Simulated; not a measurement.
`C[SiH2]CC=S` + `[NH2][ZnH]` → `C[SiH2][NH][ZnH]` + `CC=S` at 600 K and 1 bar (ligand exchange at the Si–C bond).

Program: an electronic-structure code. Geometries: PBE0-D4/def2-TZVP. ΔE: electronic, gas phase. CCSD(T)/CBS is the MP2 limit (def2-TZVPP, def2-QZVPP) plus CCSD(T) − MP2 in def2-TZVPP, frozen cores. Scalar relativity is left out up to krypton. One conformer a species, not always the lowest.

| species | CCSD(T)/CBS energy (Eh) | H − E (kJ/mol) | S (J/(mol·K)) |
| --- | --- | --- | --- |
| `C[SiH2]CC=S` | -805.81804 | 327.5 | 467.9 |
| `[NH2][ZnH]` | -1834.88092 | 113.5 | 307.4 |
| `C[SiH2][NH][ZnH]` | -2164.46335 | 263.6 | 454.8 |
| `CC=S` | -476.26007 | 176.5 | 323.6 |

H − E and S are ideal-gas, rigid-rotor, harmonic terms from PBE0-D4/def2-TZVP, for one conformer and one mirror image of each species. 1 Eh = 2625.50 kJ/mol, R = 8.31446 J/(mol·K).

Problem. By hand: ΔE, ΔH, ΔS and ΔG.

Solution. ΔE = (-2164.46335) + (-476.26007) − (-805.81804) − (-1834.88092) = -0.02446 Eh = -64.2 kJ/mol. Δ(H − E) = 263.6 + 176.5 − 327.5 − 113.5 = -0.9, so ΔH = -65.1 kJ/mol. ΔS = 454.8 + 323.6 − 467.9 − 307.4 = 3.1 J/(mol·K). ΔG = -65.1 − 600 × (3.1)/1000 = -67.0 kJ/mol.

Problem. By hand: the equilibrium constant, and the temperature at which ΔG would vanish if ΔH and ΔS stayed fixed.

Solution. log₁₀ K = −ΔG/(RT ln 10) = 5.8. ΔH and −TΔS have one sign here, so there is no such temperature.

The number of gas molecules stays the same, so ΔS is small and ΔH decides. A doubt of 5 kJ/mol in ΔE shifts log₁₀ K by 0.4 here. Other conformers and mirror images would add mixing entropy, several J/(mol·K) or more a flexible species. Modes under 60 cm⁻¹, often nearly free rotors, make the harmonic entropy too high. These are equilibria of isolated gas molecules and say nothing of rates. Largest T1 diagnostic: 0.016 (customary marks: 0.02 for closed shells, 0.045 for open ones).

ΔS is within the doubt of such terms, so its sign, and with it that verdict, could turn.

Wall times of runs on species here (5 to 13 atoms): PBE0-D4/def2-TZVPP single point (4 runs), 1 to 3.7 s each on 2 to 4 threads; MP2/def2-QZVPP single point (2 runs), 7 to 31 s each on 4 threads; PBE0-D4/def2-TZVP relaxation (4 runs), 6 to 52 s each on 2 to 4 threads; PBE0-D4/def2-TZVP vibrational analysis (4 runs), 24 s to 3.1 min each on 2 to 4 threads; CCSD(T)/def2-TZVPP single point (2 runs), 10 s to 3.2 min each on 4 threads. They ran on various Arm Neoverse and Intel Xeon processors (where recorded). Some hosts were shared, so the times are rough. The program was a development build.
